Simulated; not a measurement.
Problem. The mean radii <r> (bohr) of the occupied orbitals of an atom or ion are listed with their occupations. Calculated with a radial shooting solver on a logarithmic mesh with Libxc functionals: scalar-relativistic Kohn-Sham, SCAN, spin-polarised, spherical densities, finite nucleus; meta-GGA in the generalised Kohn-Sham scheme; Fermi nuclear charge, rms radius of each element as measured or else 0.836 A^(1/3) + 0.57 fm.

orbital  occ.      <r>
1s up       1  0.01410
1s down     1  0.01410
2s up       1  0.05919
2s down     1  0.05919
2p up       3  0.05485
2p down     3  0.05484
3s up       1   0.1514
3s down     1   0.1514
3p up       3   0.1547
3p down     3   0.1546
3d up       5   0.1403
3d down     5   0.1403
4s up       1   0.3091
4s down     1   0.3093
4p up       3   0.3238
4p down     3   0.3241
4d up       5   0.3233
4d down     2   0.3235

Name the element and its charge. Open shells, if any, are filled with parallel spins first.

Solution. Z = 90, thorium, charge +47: Th47+ in [Kr] 4d7. The 1s radius gives Z: for a bare nucleus <r> = (2 gamma + 1)/(2Z) with gamma = sqrt(1 - (Z/c)^2), 0.01393 bohr for Z = 90, and screening makes it slightly larger (0.01410 here). The occupations add up to 43, and the charge is Z minus that.

The run behind this needed 0.25 s (wall time) on one thread (processor not recorded).
